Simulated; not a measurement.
Neutral thulium, 69 electrons, occupied as [Xe] 4f13 6s2. Calculated with a radial shooting solver on a logarithmic mesh with Libxc functionals: scalar-relativistic Kohn-Sham, Wu-Cohen GGA, spin-unpolarised, spherical densities, finite nucleus; Fermi nuclear charge, rms radius 5.2256 fm.

Local quantities along the radius. ELF = 1/(1 + alpha^2) is the electron localisation function; alpha = (tau - tau_W)/tau_unif compares the Pauli kinetic energy density with that of the uniform gas. tau is taken from the large components.

```
   r/bohr * ELF (the largest magnitude, 0.999, reaches the edge; | marks zero)
0.0007287 |                                                      *
 0.001012 |                                                      *
 0.001393 |                                                      *
 0.001934 |                                                      *
 0.002663 |                                                      *
 0.003697 |                                                      *
 0.005091 |                                                      *
 0.007068 |                                                      *
 0.009733 |                                                     *
  0.01351 |                                                 *
  0.01861 |                                    *
  0.02583 |                   *
  0.03557 |                     *
  0.04938 |                                    *
    0.068 |                                       *
   0.0944 |                      *
     0.13 |                      *
   0.1805 |                                       *
   0.2485 |                           *
    0.345 |               *
   0.4751 |                                     *
   0.6595 |                               *
   0.9083 |                  *
    1.261 |                            *
    1.736 |                         *
     2.41 |      *
    3.319 |            *
    4.608 |                                               *
    6.346 |                                                    *
    8.809 |                                               *
    12.13 |        *
```

On this mesh the ELF has minima near r = 0.030, 0.11, 0.29, 0.91, 2.8 bohr, which separate the shells, and maxima near 0.058 (0.74), 0.18 (0.72), 0.48 (0.70), 1.5 (0.56), 6.3 (0.96).

Time and hardware: the calculation behind this took 0.46 s on one thread of Arm Neoverse N1. The host was shared with other jobs.
